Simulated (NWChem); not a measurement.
```
             SMILES          formula  geometry optimised at
-  ----------------  ---------------  ---------------------
A         [BeH][Cl]            BeHCl    PBE-D3(BJ)/def2-SVP
B  [F][TiH]([F])[F]            TiHF3          PBE0/def2-SVP
C    [Ge]([OH])[Cl]  GeHOCl, singlet          PBE0/def2-SVP
D        C=C=CC(F)F           C4H4F2          PBE0/def2-SVP
```

Q: Rank by dipole moment, lowest first, as NWChem gives it at PBE/def2-SVPD. Flexible species stand in one conformer each, which need not be the lowest.

A: B (0.01 D), A (0.41 D), D (2.51 D), C (3.12 D)
